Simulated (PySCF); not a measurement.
Isomers of C7H14, one GFN2-xTB conformer each. Single-point energies are computed at PBE0/pcSseg-1 (PySCF, gas phase, no added dispersion term), electronic only.

Task: Rank them by PBE0/pcSseg-1 energy, lowest first (kJ/mol).
A. 2,3,3-trimethyl-1-butene (`C(C)(C(C)(C)C)=C`)
B. `[CH3:1][CH2:2][C:3]([CH3:4])=[C:5]([CH3:6])[CH3:7]` with C1–C2–C3–C4 -88° (2,3-dimethyl-2-pentene)
C. `[CH3:1]/[CH:2]=[C:3](/[CH3:4])[CH:5]([CH3:6])[CH3:7]` with C2–C3–C5–C6 139°
D. `[CH2:1]=[C:2]([CH3:3])[C@H:4]([CH3:5])[CH2:6][CH3:7]` with C1–C2–C4–C5 -125°, C2–C4–C6–C7 -60°

Result: B (0.0), C (1.3), D (1.9), A (5.7).

As drawn, the highest has a quaternary carbon, which the lowest lacks. Neighbours about 10 kJ/mol apart or less (CCC(C)=C(C)C and C/C=C(/C)C(C)C; C/C=C(/C)C(C)C and C=C(C)[C@H](C)CC; C=C(C)[C@H](C)CC and C=C(C)C(C)(C)C) can change places with a better method, another conformer or zero-point energy. GFN2-xTB itself gives, in the same order: 0.0, 7.2, 12.8, 13.0. Both levels put the same isomer lowest; measured from each level's own lowest isomer, the values differ by up to 10.9 kJ/mol (C=C(C)[C@H](C)CC: 12.8 against 1.9).

Task: Which frontier levels, dipoles and rotational constants go with these structures?

Result: 
```json
{"SMILES": "CCC(C)=C(C)C", "HOMO (eV, PBE0/pcSseg-1)": "-6.25", "LUMO (eV)": "0.88", "dipole (D)": "0.10", "A, B, C (MHz)": "3371, 1996, 1415"}
{"SMILES": "C/C=C(/C)C(C)C", "HOMO (eV, PBE0/pcSseg-1)": "-6.58", "LUMO (eV)": "0.77", "dipole (D)": "0.27", "A, B, C (MHz)": "3160, 1942, 1576"}
{"SMILES": "C=C(C)[C@H](C)CC", "HOMO (eV, PBE0/pcSseg-1)": "-7.04", "LUMO (eV)": "0.66", "dipole (D)": "0.48", "A, B, C (MHz)": "2799, 2204, 1686"}
{"SMILES": "C=C(C)C(C)(C)C", "HOMO (eV, PBE0/pcSseg-1)": "-7.05", "LUMO (eV)": "0.69", "dipole (D)": "0.50", "A, B, C (MHz)": "3161, 2292, 1891"}
```

Task: As an exercise, what shares would exp(−E/RT) give at 500 K from these electronic energies alone (no entropy, no degeneracies)?

Result: RT = 4.157 kJ/mol: CCC(C)=C(C)C 38.0 %, C/C=C(/C)C(C)C 28.0 %, C=C(C)[C@H](C)CC 24.3 %, C=C(C)C(C)(C)C 9.7 %.

Time and hardware: 4 timed runs behind this (PBE0/pcSseg-1 NMR shielding; inputs of 21 atoms) took 23 to 41 s of wall time each, on one thread of various Arm Neoverse and Intel Xeon processors. The hosts were shared, so the times are rough.
